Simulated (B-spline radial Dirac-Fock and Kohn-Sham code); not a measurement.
## Form factor and incoherent scattering function of Db²⁷⁺

System: the Db²⁷⁺ ion, [Xe] 4f14 5d10 (predicted ground configuration).

Input file task.json (cfg lists n, l and occupation; rrms is the nuclear radius in fm):

```json
{"items": [{
  "Z": 105,
  "q": 27,
  "cfg": [[1, 0, 2], [2, 0, 2], [2, 1, 6], [3, 0, 2], [3, 1, 6], [3, 2, 10], [4, 0, 2], [4, 1, 6], [4, 2, 10], [4, 3, 14], [5, 0, 2], [5, 1, 6], [5, 2, 10]],
  "A": 268,
  "rrms": 5.9599,
  "do": ["scatter"],
  "s": [0.0, 0.06, 0.07, 0.09, 0.11, 0.14, 0.18, 0.23, 0.29, 0.37, 0.46, 0.58, 0.73, 0.92, 1.16, 1.47, 1.85, 2.33, 2.94, 3.71, 4.68, 5.9, 7.44],
  "pz": [0, 0.1, 0.2, 0.3, 0.4, 0.5, 0.6, 0.8, 1.0, 1.2, 1.4, 1.6, 1.8, 2.0, 2.5, 3.0, 4.0, 5.0, 7.0, 10.0, 15.0, 20.0, 30.0, 40.0, 60.0, 100.0],
  "hv_scatter": [1000, 2000, 5000, 10000, 17479.3, 50000, 500000, 1000000]
}]}
```

Run with: `python xray_run.py task.json out`

Method: configuration-average Dirac-Fock orbitals. Computed with a B-spline atomic structure program. f₀ is the Fourier transform of the spherical electron density, S the Waller-Hartree incoherent function, and s = sin θ/λ. The electron scattering factor follows from the Mott-Bethe formula f_e = 0.023934 Å⁻¹·(Z − f₀)/s².

```csv
s (Å⁻¹),f₀,S,f_e (Å)
0,78.000,0.000,–
0.06,77.732,0.217,181.287
0.07,77.636,0.294,133.661
0.09,77.400,0.484,81.554
0.11,77.106,0.717,55.174
0.14,76.562,1.146,34.726
0.18,75.650,1.851,21.681
0.23,74.234,2.916,13.920
0.29,72.175,4.400,9.342
0.37,68.942,6.598,6.304
0.46,64.851,9.192,4.541
0.58,59.084,12.626,3.267
0.73,52.088,16.740,2.376
0.92,44.448,21.698,1.712
1.16,37.124,27.474,1.207
1.47,30.394,33.673,0.826
1.85,24.207,39.450,0.565
2.33,18.547,45.247,0.381
2.94,14.523,51.424,0.251
3.71,11.910,57.520,0.162
4.68,9.232,62.579,0.105
5.9,6.641,66.562,0.068
7.44,5.066,69.842,0.043
```

f₀ starts at the number of electrons, 78, and has fallen to half at s ≈ 1.10 Å⁻¹. The sum of ⟨r²⟩ over the electrons is 10.13 bohr². For an ion f_e diverges as s goes to zero, because of the net charge.
